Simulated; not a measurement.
Reactions of H₄NPZn, SMILES `P[NH][ZnH]`.

Computed with an electronic-structure code on PBE0-D4/def2-TZVP structures; ΔE is electronic, products minus reactants. CCSD(T)/CBS is the MP2 limit (def2-TZVPP, def2-QZVPP) plus CCSD(T) − MP2 in def2-TZVPP, frozen cores. This one scheme is used for every species. def2 core potentials past Kr. For In outer-core shells are correlated without core-valence functions, which leaves a few kJ/mol of doubt a bond. Scalar relativity is left out up to krypton. Each species was taken in one conformer, which may not be the lowest.

**Question.** Order these by ΔE at CCSD(T)/CBS, lowest first. (Best estimate.)
A. `P[NH][ZnH]` + CH₃SH → `CSP` + `[NH2][ZnH]`
B. `P[NH][ZnH]` + `OCS` → `OCSP` + `[NH2][ZnH]`
C. `P[NH][ZnH]` + silanol → `[SiH3]OP` + `[NH2][ZnH]`
D. `P[NH][ZnH]` + `N=C(F)F` → `FC(F)=NP` + `[NH2][ZnH]`
E. `P[NH][ZnH]` + `[CH3][InH2]` → `[CH3][InH][PH2]` + `[NH2][ZnH]`

**Answer.** E (-18.7 kcal/mol), B (-7.8 kcal/mol), A (-5.8 kcal/mol), C (-0.2 kcal/mol), D (+2.9 kcal/mol).

Largest T1 diagnostic: 0.016, for `[NH2][ZnH]`.

Wall-clock times of runs on species here: PBE0-D4/def2-TZVP vibrational analysis (12 runs), 7.5 s to 4.5 min each. They ran on 2 to 4 threads of various AMD EPYC, Arm Neoverse and Intel Xeon processors (where recorded). Some shared hosts; development build.
